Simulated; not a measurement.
Species: neutral fermium. Configuration: [Rn] 5f10 6d2 7s2 (not the ground configuration). Calculated with a radial shooting solver on a logarithmic mesh with Libxc functionals: non-relativistic Kohn-Sham, PBEsol, spin-unpolarised, spherical densities, point nucleus; relativity is left out, which matters for an element this heavy.

Normalised radial functions P(r) = r R(r), r in bohr:

```
   r/bohr * 6s, o 6p, + 5f (the largest magnitude, 1.1, reaches the edge; | marks zero, & curves that meet)
0.0005872                             &*
0.0006946                             &*
0.0008151                             &*
0.0009565                             &*
 0.001122                             &*
 0.001328                             &*
 0.001558                             &*
 0.001829                             &*
 0.002146                             & *
 0.002538                             & *
 0.002979                             & *
 0.003496                             & *
 0.004102                             & *
 0.004853                             &  *
 0.005695                             +o *
 0.006683                             +o *
 0.007842                             +o *
 0.009277                             +o *
  0.01089                             + o*
  0.01278                             + &
  0.01499                             +* o
  0.01774                             +* o
  0.02081                            *+   o
  0.02442                           * +   o
  0.02866                          *  +   o
   0.0339                         *   +   o
  0.03979                        *    |+  o
  0.04669                        *    |+ o
  0.05479                         *   |o+
  0.06481                            &|  +
  0.07606                          o  |*  +
  0.08926                        o    |   *+
   0.1047                       o     |     *+
   0.1239                        o    |      *  +
   0.1454                          o  |   *       +
   0.1706                             *o            +
   0.2002                        *    |    o         +
   0.2369                    *        |       o     +
    0.278                    *        |       o +
   0.3262                        *    |   o+
   0.3828                          +o | *
   0.4528                  +  o       |         *
   0.5314          +      o           |            *
   0.6236     +            o          |          *
   0.7318  +                     o    |  *
   0.8657  +                  *       |   o
    1.016     +      *                |            o
    1.192      *  +                   |                   o
    1.399     *        +              |                      o
    1.655        *         +          |                     o
    1.942             *        +      |                 o
    2.279                   *     +   |            o
    2.675                       *   + |       o
    3.164                          * +|    o
    3.713                            &| o
    4.357                             &o
    5.113                             &
    6.048                             &
    7.098                             &
    8.329                             &
    9.775                             &
    11.56                             &
    13.57                             &
```

6s: eigenvalue -45.705 eV, 5 radial nodes at r = 0.0191, 0.0704, 0.172, 0.366, 0.773 bohr, <r> = 1.47 bohr, 90 % of the charge inside 2.09 bohr. 6p: eigenvalue -28.427 eV, 4 radial nodes at r = 0.0599, 0.164, 0.366, 0.806 bohr, <r> = 1.65 bohr, 90 % of the charge inside 2.38 bohr. 5f: eigenvalue -24.701 eV, 1 radial node at r = 0.363 bohr, <r> = 0.969 bohr, 90 % of the charge inside 1.50 bohr.

The run behind this took 0.19 s of wall time on one thread (processor not recorded).
